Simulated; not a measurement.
A nudged elastic band was laid between two geometries of ClHOZn + H2 (6 atoms, charge 0, multiplicity 1).

These are results of RKS PBE-D4/def2-SVP, not measurements.

```
movable images  : 7
climbing image  : yes
spring          : 5.0 eV/Å²
optimiser       : quadratic models (default)
start path      : through a guess of the saddle point
force threshold : 0.05 eV/Å
iteration limit : 60
end points      : relaxed
```

Image 0:

```xyz
6
Properties=species:S:1:pos:R:3
Zn -0.249 -0.065 0.217
O -0.389 -0.088 1.997
H -1.259 -0.392 2.315
Cl -0.015 -0.008 -1.881
H 2.166 0.602 0.575
H 1.871 0.502 1.282
```

Image 8:

```xyz
6
Properties=species:S:1:pos:R:3
Zn 0.952 0.519 -0.098
O -0.001 0.142 1.830
H -0.741 -0.337 1.378
Cl -0.835 -0.444 -0.939
H 2.342 1.180 -0.097
H 0.409 -0.509 2.431
```

Which bonds break or form, and what moves?

Bonds broken: H5–H6. Bonds formed: Zn1–H5, O2–H6. ClHOZn + H2 becomes ClH3OZn.

What energy profile does the band end with?

It converged. The highest image is number 3 of 0 to 8, 14.5 kcal/mol above the first end and 28.3 kcal/mol above the last; the last end lies 13.8 kcal/mol below the first. A vibrational analysis at the climbing image gives one clearly imaginary mode, 964i cm⁻¹: a first-order saddle point. The orbitals stay closed-shell, which can raise the energy where a bond breaks towards radicals; this wasn't checked here.

| image | path coordinate (Å) | energy (kcal/mol) | H5–H6 (Å) | Zn1–H5 (Å) | O2–H6 (Å) |
| --- | --- | --- | --- | --- | --- |
| 0 | 0.00 | 0.0 | 0.77 | 2.53 | 2.44 |
| 1 | 0.77 | 0.2 | 0.77 | 3.12 | 2.64 |
| 2 | 1.54 | 1.8 | 0.78 | 2.54 | 2.00 |
| 3 | 2.31 | 14.5 | 1.00 | 1.89 | 1.33 |
| 4 | 2.92 | -2.7 | 1.60 | 1.61 | 1.01 |
| 5 | 3.53 | -8.1 | 2.24 | 1.56 | 0.98 |
| 6 | 4.15 | -10.6 | 2.79 | 1.55 | 0.98 |
| 7 | 4.76 | -12.6 | 3.26 | 1.54 | 0.98 |
| 8 | 5.37 | -13.8 | 3.60 | 1.54 | 0.98 |

What is the geometry of the highest image?


```xyz
6
Properties=species:S:1:pos:R:3
Zn 0.271 0.165 -0.062
O -0.205 0.280 1.819
H -0.622 -0.474 2.282
Cl -0.279 -0.123 -2.090
H 1.853 0.407 0.950
H 1.108 0.296 1.605
```

What are the harmonic wavenumbers there?

964i, 123, 143, 359, 397, 573, 715, 735, 1244, 1576, 1930, 3682 cm⁻¹.

The band took 14 iterations and of the order of 110 core-seconds.

Run time: 110 s on 1 thread of Intel(R) Xeon(R) 6975P-C (Granite Rapids) (shared host), peak memory 0.15 GiB.
